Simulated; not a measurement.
Ionisation ladder of lutetium, from Lu66+ to Lu70+. Each ion is in the ground configuration listed by NIST, and IE = E(next ion) - E(this ion), with E = 0 for the bare nucleus. Method: scalar-relativistic Kohn-Sham, PBEsol, spin-polarised, spherical densities, finite nucleus; open shells are filled with parallel spins first (spin-orbit coupling, left out, can overturn this in heavy ions); Fermi nuclear charge, rms radius 5.37 fm; computed with a radial shooting solver on a logarithmic mesh with Libxc functionals.

species  configuration  E (hartree)  IE, Delta-SCF (eV)  -e(HOMO) (eV)   HOMO  <r> HOMO (bohr)  IE, NIST (eV)    kind  error (eV)
Lu66+     [He] 2s2 2p1   -7286.0565             16255.3        16103.0  2p up           0.0692          17120  theory      -864.7
Lu67+         [He] 2s2   -6688.6867             17642.3        17523.7     2s           0.0783          17610  theory       +32.3
Lu68+         [He] 2s1   -6040.3432             17958.9        17838.2  2s up           0.0780        17928.1  theory       +30.9
Lu69+             [He]   -5380.3656               72531          72043     1s           0.0192        72322.9  theory      +207.7
Lu70+              1s1   -2714.9152               73877          73385  1s up           0.0191        73804.4  theory       +72.3

Reference values: NIST Atomic Spectra Database (exp. = measured, semi-emp. = semi-empirical, theory = theoretical value adopted there). The ionisation energy per charge of the ion left behind rises most, in proportion, at Lu69+ ([He]), from 260.27 to 1036.2 eV. Open shells are spherical and high-spin; term and fine-structure splittings are not resolved. Spin-orbit splitting is averaged out at the scalar-relativistic level.

Cost: 5 timed runs behind this took 0.02 to 0.07 s of wall time each (median 0.04 s), on one thread (processor not recorded).
